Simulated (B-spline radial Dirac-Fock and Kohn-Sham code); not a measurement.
Form factor and incoherent scattering function of Po⁷³⁺

System: Po⁷³⁺, [Ne] 3s1.

Model: relativistic Hartree-Fock (Dirac-Fock) wave functions, averaged over the configuration. Program: a B-spline atomic structure program. f₀ is the Fourier transform of the spherical electron density, S the Waller-Hartree incoherent function, and s = sin θ/λ.

| s (Å⁻¹) | f₀ | S |
| --- | --- | --- |
| 0 | 11.000 | 0.000 |
| 0.04 | 10.999 | 0.001 |
| 0.05 | 10.999 | 0.002 |
| 0.07 | 10.998 | 0.003 |
| 0.09 | 10.996 | 0.006 |
| 0.11 | 10.994 | 0.008 |
| 0.14 | 10.991 | 0.014 |
| 0.18 | 10.985 | 0.023 |
| 0.23 | 10.976 | 0.037 |
| 0.29 | 10.961 | 0.058 |
| 0.37 | 10.937 | 0.094 |
| 0.47 | 10.899 | 0.150 |
| 0.6 | 10.837 | 0.241 |
| 0.77 | 10.735 | 0.386 |
| 0.98 | 10.578 | 0.601 |
| 1.25 | 10.332 | 0.919 |
| 1.6 | 9.953 | 1.370 |
| 2.04 | 9.409 | 1.953 |
| 2.61 | 8.647 | 2.689 |
| 3.33 | 7.676 | 3.579 |
| 4.25 | 6.513 | 4.672 |
| 5.43 | 5.201 | 5.937 |
| 6.93 | 3.845 | 7.215 |

f₀ starts at the number of electrons, 11, and has fallen to half at s ≈ 5.16 Å⁻¹. The sum of ⟨r²⟩ over the electrons is 0.06247 bohr².

Values without a named source are computed, but for edge energies of neutral atoms, which are taken from tables.
